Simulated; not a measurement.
Species: the thallium ion Tl4+. Configuration: [Xe] 4f14 5d7 6d2 (not the ground configuration). Calculated with a radial shooting solver on a logarithmic mesh with Libxc functionals: scalar-relativistic Kohn-Sham, XLYP, spin-unpolarised, spherical densities, finite nucleus; Fermi nuclear charge, rms radius 5.4759 fm.

Radial electron density D(r) = 4 pi r^2 rho(r):

```
   r/bohr * D(r) (the largest magnitude, 153, reaches the edge; | marks zero)
0.0007197 |  *
0.0009833 |   *
 0.001333 |     *
 0.001806 |         *
 0.002467 |             *
 0.003344 |                   *
 0.004532 |                          *
 0.006191 |                                 *
 0.008391 |                                      *
  0.01137 |                                        *
  0.01554 |                                     *
  0.02105 |                                   *
  0.02853 |                                       *
  0.03898 |                                                 *
  0.05283 |                                                      *
   0.0716 |                                              *
  0.09782 |                                           *
   0.1326 |                                                  *
   0.1797 |                                          *
   0.2455 |                            *
   0.3327 |                                 *
   0.4545 |                           *
   0.6159 |             *
   0.8347 |        *
     1.14 |     *
    1.546 | *
    2.095 |*
    2.862 *
    3.878 *
    5.256 *
    7.181 *
```

D(r) has 4 maxima, at r = 0.0108, 0.0504, 0.140, 0.360 bohr, and minima at 0.0211, 0.0896, 0.255 bohr, inside which lie 1.89, 10.96, 30.03 electrons.

Timing: the calculation behind this took 0.15 s of wall time on one thread (processor not recorded).
